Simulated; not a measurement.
Compare A (`CO[SiH2]C#N`) with its isomer B (`NC1=C[SiH2]O1`).

Program: an electronic-structure code. Geometries: PBE0-D4/def2-TZVP. ΔE: electronic, gas phase. CCSD(T)/CBS is the MP2 limit (def2-TZVPP, def2-QZVPP) plus CCSD(T) − MP2 in def2-TZVPP, frozen cores. DFT in def2-TZVPP. One conformer a species, not always the lowest.

Task: Which isomer does CCSD(T)/CBS put lower? Give the gap. (Best estimate.)

Result: the program gave: A, by 16.1 kcal/mol.

Task: Give E(B) − E(A) in kcal/mol with LDA (SPW92), CCSD(T)/def2-TZVPP, CCSD(T)/def2-SVP, BLYP-D4, HF/def2-TZVPP, PBE0-D4, MP2/def2-TZVPP. (Estimate.)

Result: the program gave: LDA (SPW92) -6.5, CCSD(T)/def2-TZVPP 18.3, CCSD(T)/def2-SVP 20.3, BLYP-D4 17.0, HF/def2-TZVPP 23.8, PBE0-D4 5.2, MP2/def2-TZVPP 17.3. The order is the other way round with LDA (SPW92).

Task: Does the order hold for the free energy at 298.15 K (harmonic terms from PBE0-D4)? (An estimate is asked.)

Result: The calculation gave: Yes: G(B) − G(A) = +19.2 kcal/mol, for one conformer each.

Largest T1 diagnostic: 0.013.

From BLYP to BHLYP (50 % exact exchange), in def2-TZVPP and without D4, E(B) − E(A) moves by −2.7 kcal/mol. In def2-TZVPP, CCSD(T) changes the Hartree–Fock value by −5.5 kcal/mol (the triples alone add −0.9 kcal/mol) and MP2 changes it by −6.4 kcal/mol.

Wall-clock times of runs on species here (10 atoms): BLYP-D4/def2-TZVPP single point (2 runs), 2.1 to 3 s each; PBE0-D4/def2-TZVP vibrational analysis (2 runs), 2.3 to 3.2 min each. They ran on 4 threads of Arm Neoverse N1 or virtual AMD Turin. The hosts were shared, so the times are rough. The program was a development build.
